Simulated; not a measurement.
Values are calculated unless marked as measured or tabulated.
Task: Coulomb parameter of the 3d shell of the chromium ion Cr2+ in the model configuration [Ar] 3d2.5 4p1.5, as a second difference U = [E(n + 1) + E(n - 1) - 2 E(n)] / (1)^2 with all orbitals relaxed. "Bare": the charge of the atom changes with n. "Screened": the 4p shell takes up the change at fixed total charge, which measures U(3d,3d) + U(4p,4p) - 2 U(3d,4p). Level of theory: scalar-relativistic Kohn-Sham, r2SCAN, spin-unpolarised, spherical densities, finite nucleus; meta-GGA in the generalised Kohn-Sham scheme; Fermi nuclear charge, rms radius 3.6452 fm (a radial shooting solver on a logarithmic mesh with Libxc functionals). Estimate both.

Result: U(bare) = 16.552 eV, U(screened by 4p) = 5.168 eV, against the Slater integral F0(3d,3d) = 22.988 eV with frozen orbitals.

Cost: 5 timed runs behind this took 0.08 s of wall time each, on one thread (processor not recorded).
